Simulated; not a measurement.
A set of 12 reactions (ligand exchange), with CCSD(T)/CBS values in kJ/mol:

```
                                                                   reaction     ΔE
                                  `[Au][Au]` + CH₃SH → `C[S][Au]` + `[AuH]`   43.7
`[NH2][Zr]([OH])([Cl])[Cl]` + `CCNC` → `CC[N](C)[Zr]([OH])([Cl])[Cl]` + NH₃  -19.7
                                       `CS[Si]SC` + H₂S → `CS[Si]S` + CH₃SH  -21.5
                      `CB(N)[SiH2][SiH3]` + H₂S → `CB(N)S` + `[SiH3][SiH3]`  -73.2
                           `CB(O)O` + `CC(C)[TeH]` → `CC(C)[Te]B(O)O` + CH₄  -53.7
                          `[BH2][Zn][CH2]C` + NH₃ → `[BH2][Zn][NH2]` + `CC`  -60.8
                 `[NH2][Al]([NH2])[OH]` + HBr → `[NH2][Al]([OH])[Br]` + NH₃  -81.2
   `CC[O][Ge]([Cl])([O]CC)[O]CC` + H–F → `CC[O][Ge]([F])([O]CC)[O]CC` + HCl   14.4
                   `[NH2][GeH2][CH2]O` + `C=N` → `C=[N][GeH2][NH2]` + CH₃OH  -23.7
          `C[O][W]([F])(=[S])=[S]` + NH₃ → `C[O][W]([NH2])(=[S])=[S]` + H–F   35.9
                         `[SiH3][GeH2][SH]` + HCl → `[SH][GeH2][Cl]` + SiH₄  -57.4
          `[OH][Hf]([Cl])([Cl])[Cl]` + HI → `[OH][Hf]([Cl])([Cl])[I]` + HCl    8.1
```

Calculated with an electronic-structure code (gas phase, PBE0-D4/def2-TZVP geometries, no zero-point term in ΔE). CCSD(T)/CBS adds triple-zeta CCSD(T) − MP2 to the extrapolated MP2 energy (def2 sets, frozen cores). This one scheme is used for every species. Functionals use def2-TZVPP. B3LYP here is the variant with VWN-RPA as its local correlation; programs differ in this. Elements past krypton have def2 core potentials. For Au, Br, Ge, Hf, I, Te, W, Zr outer-core shells are correlated without core-valence functions, which leaves a few kJ/mol of doubt a bond. Scalar relativity is left out up to krypton. Each species was taken in one conformer, which may not be the lowest. Close contacts that the SMILES don't draw, and that count in the energies: H···Zr 2.73 Å in `CC[N](C)[Zr]([OH])([Cl])[Cl]`.

Q: Give the mean, mean absolute and largest difference (level minus CCSD(T)/CBS, kJ/mol) for: PBE-D4, r2SCAN-D4, PBE0-D4, ωB97X-V, ωB97M-V, r2SCAN, PBE0, B3LYP, MP2/def2-TZVPP, CCSD/def2-TZVPP, CCSD(T)/def2-TZVPP, SCS-MP2/def2-QZVPP, HF/CBS(def2), CCSD/CBS(def2). (An estimate is asked.)

A: Computed: 
```tsv
level	mean	mean absolute	largest
PBE-D4	2.7	4.6	13.5
r2SCAN-D4	0.2	5.0	18.6
PBE0-D4	2.7	3.6	7.4
ωB97X-V	2.5	6.1	14.9
ωB97M-V	2.7	5.4	11.9
r2SCAN	0.3	6.0	20.1
PBE0	3.3	5.3	15.1
B3LYP	3.7	10.2	21.3
MP2/def2-TZVPP	-2.9	5.3	11.8
CCSD/def2-TZVPP	0.8	3.6	9.2
CCSD(T)/def2-TZVPP	0.1	1.7	-4.1
SCS-MP2/def2-QZVPP	-1.7	4.7	15.4
HF/CBS(def2)	1.9	20.2	57.2
CCSD/CBS(def2)	0.8	2.7	7.5
```

The largest T1 diagnostic in the set is 0.027, for `[AuH]` (customary mark 0.02).

CCSD(T)/CBS is a level of theory with its own doubt, and the functionals carry their triple-zeta basis error, so these figures describe this set and don't rank the functionals.

Wall times of runs on species here (2 to 26 atoms): PBE-D4/def2-TZVPP single point (40 runs), 0.2 to 7 s each on 2 to 11 threads, plus one NVIDIA H100 GPU for 4 of the runs; B97M-V/def2-TZVPP single point (35 runs), 0.45 to 14 s each on 2 to 11 threads, plus one NVIDIA H100 GPU for 4 of the runs; MP2/def2-QZVPP single point (21 runs), 4.5 to 47 s each on 2 to 11 threads, plus one NVIDIA H100 GPU for 5 of the runs; PBE0-D4/def2-TZVP vibrational analysis (31 runs), 1.2 s to 3.5 min each on 2 to 8 threads, plus one NVIDIA H100 GPU for 2 of the runs. They ran on various AMD EPYC, Arm Neoverse and Intel Xeon processors (where recorded). Some hosts and some GPUs were shared with other jobs. The program was a development build.
